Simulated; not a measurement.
Polarisability of the protactinium ion Pa3+, [Rn] 5f2, at imaginary frequency. Method: scalar-relativistic Kohn-Sham, LB94 model potential, spin-unpolarised, spherical densities, finite nucleus; Fermi nuclear charge, rms radius 5.6995 fm; computed with a radial shooting solver on a logarithmic mesh with Libxc functionals. Response by self-consistent Sternheimer equations with the Hartree and adiabatic LDA kernel, the relativistic mass of each level held fixed and spin-orbit coupling left out.

| w (hartree) | alpha1(iw) (bohr^3) |
|---|---|
| 0.00266 | 11.66 |
| 0.0143 | 11.63 |
| 0.0360 | 11.44 |
| 0.0697 | 10.98 |
| 0.118 | 10.26 |
| 0.186 | 9.499 |
| 0.280 | 8.783 |
| 0.413 | 7.981 |
| 0.605 | 6.908 |
| 0.892 | 5.474 |
| 1.35 | 3.828 |
| 2.12 | 2.310 |
| 3.59 | 1.172 |
| 6.94 | 0.4504 |
| 17.5 | 0.1046 |

Static values: alpha1 = 11.66 bohr^3 (1.728 angstrom^3; uncoupled 24.09). C6 = 79.40, triple-dipole C9 = 572.8 atomic units. One-pole (London) frequency 4 C6 / (3 alpha1^2) = 0.778 hartree, against 1.159 for minus the highest occupied eigenvalue.

Cost: the run behind this needed 0.79 s on one thread (processor not recorded).
